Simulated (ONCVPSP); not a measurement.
# Scattering properties, ONCV potential for W

ONCVPSP 4.0.1 input, shortened (lines: element, Z, core and valence counts, functional; n l f; lmax; l rc ep ncon nbas qcut; lloc lpopt rc5 dvloc0; l nproj debl; icmod fcfact rcfact), PBE, fully relativistic:

```
  W 74.00   12    2        4      upf
    1    0    2.00
    2    0    2.00
    2    1    6.00
    3    0    2.00
    3    1    6.00
    3    2   10.00
    4    0    2.00
    4    1    6.00
    4    2   10.00
    4    3   14.00
    5    0    2.00
    5    1    6.00
    5    2    4.00
    6    0    1.00
    3
    0    2.40    0.00    5    8    2.50
    1    2.45    0.20    5    9    3.10
    2    1.90    0.00    3    6    4.90
    3    2.00    0.15    4    7    5.50
    4    5    1.35    2.00
    0    2    3.00
    1    2    2.90
    2    3    2.00
    3    2    2.60
    1    0.70    0.00
```

Open shells are filled in proportion to 2j + 1.

In the p channel the program set the typed energies aside and used 0.050, 2.950 Ha (j = l + 1/2; the other j can differ).

The phase is arctan(r·R′/R) of the radial function R(r), unwrapped; energies in Ha, scanned from -2 to 5 Ha. A pole is an energy at which the radial function vanishes at the test radius. The pseudo phase is shifted by a multiple of π to meet the all-electron one at the reference energy, and phase errors are pseudo minus all-electron; the curves can meet again beyond the range given. Levels narrower than the energy grid can be missing from the lists of poles.

| channel | radius (bohr) | reference energy (Ha) | poles, all-electron | poles, pseudo | unbroken range about the reference energy with phases within 0.05 rad | phase error 1 Ha above the reference energy (rad) |
| --- | --- | --- | --- | --- | --- | --- |
| s | 2.44 | -0.45 | 1.28 | -1.22, 1.27, 4.59 | -1.1 to 3.3 | -0.001 |
| p3/2 | 2.48 | 0.05 | -1.68, 2.21 | 1.47, 2.33 | -0.5 to 0.9 | -0.054 |
| p1/2 | 2.48 | 0.05 | 1.84 | 1.38, 2.08 | -1.5 to 1.2 | -0.044 |
| d5/2 | 1.93 | -0.42 | 0.76 | 0.76 | the whole range | -0.000 |
| d3/2 | 1.93 | -0.45 | 0.65 | 0.65 | the whole range | -0.000 |
| f7/2 | 2.02 | 0.15 | -1.44, 3.01 | 3.01 | -1.2 to 4.4 | -0.010 |
| f5/2 | 2.02 | 0.15 | -1.52, 2.98 | 2.98 | -1.3 to 4.4 | -0.008 |

Note: ghosts flagged at negative energy: s at -33.4 eV, d5/2 at -216.9 eV; GHOST(+) flagged for p1/2 at 50.4 eV, p3/2 at 51.8 eV, s at 129.1 eV. A true bound ghost makes a file unfit for plane-wave use.

Phases in the f5/2 channel:

```csv
E (Ha),all-electron,pseudo
-1.98,1.256,-1.851
-1.80,1.221,-1.865
-1.62,1.060,-1.880
-1.44,-1.801,-1.898
-1.26,-1.884,-1.919
-1.08,-1.924,-1.944
-0.90,-1.961,-1.974
-0.72,-2.002,-2.010
-0.54,-2.050,-2.055
-0.36,-2.111,-2.114
-0.18,-2.190,-2.192
0.00,-2.298,-2.298
0.18,-2.450,-2.450
0.36,-2.671,-2.671
0.54,-2.980,-2.983
0.72,-3.355,-3.362
0.90,-3.710,-3.719
1.08,-3.982,-3.990
1.26,-4.171,-4.178
1.44,-4.303,-4.308
1.62,-4.399,-4.402
1.80,-4.470,-4.473
1.98,-4.526,-4.528
2.16,-4.571,-4.572
2.34,-4.609,-4.610
2.52,-4.642,-4.642
2.70,-4.671,-4.671
2.88,-4.698,-4.699
3.06,-4.724,-4.724
3.24,-4.749,-4.750
3.42,-4.774,-4.776
3.60,-4.800,-4.804
3.78,-4.828,-4.836
3.96,-4.859,-4.872
4.14,-4.896,-4.918
4.32,-4.940,-4.979
4.50,-4.998,-5.065
4.68,-5.078,-5.203
4.86,-5.196,-5.451
```

Time and hardware: the ONCVPSP run behind this took 6.1 s of wall time on one thread (processor not recorded).
